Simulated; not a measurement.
Dispersion coefficients C6 (hartree bohr^6) between ground-configuration atoms and ions, from the Casimir-Polder integral (3/pi) of alpha_A(iw) alpha_B(iw). Method: non-relativistic Kohn-Sham, exchange-only LDA, spin-unpolarised, spherical densities, point nucleus; computed with a radial shooting solver on a logarithmic mesh with Libxc functionals. Response by self-consistent Sternheimer equations with the Hartree and adiabatic exchange-only LDA kernel.

C6     Xe3+    Al+    Si+    Se+      I    Mg3+     S+    As+   Sr2+
Xe3+  61.33
Al+   76.29  121.7
Si+   75.17  113.5  107.3
Se+   76.59  104.1  100.8  98.91
I     151.9  218.9  208.9  199.9  410.1
Mg3+  3.787  3.610  3.701  4.231  7.976  0.3432
S+    59.72  80.72  78.36  77.11  155.6   3.258  60.17
As+   80.48  113.3  108.8  105.2  214.4   4.317  81.88  112.4
Sr2+  43.05  50.09  50.07  52.52  102.6   2.819  40.99  54.67  30.76

Static polarisabilities (bohr^3): Xe3+ ([Kr] 4d10 5s2 5p3) 10.21, Al+ ([Ne] 3s2) 24.09, Si+ ([Ne] 3s2 3p1) 20.04, Se+ ([Ar] 3d10 4s2 4p3) 15.61, I ([Kr] 4d10 5s2 5p5) 36.95, Mg3+ ([He] 2s2 2p5) 0.3669, S+ ([Ne] 3s2 3p3) 11.87, As+ ([Ar] 3d10 4s2 4p2) 18.08, Sr2+ ([Kr]) 6.121. The combination rule 2 Ca Cb / ((alpha_b/alpha_a) Ca + (alpha_a/alpha_b) Cb) gives 42.83 for Xe3+-Sr2+, against 43.05 from the integral.

Timing: 9 timed runs behind this took 0.17 to 0.76 s of wall time each (median 0.48 s), on one thread (processor not recorded).
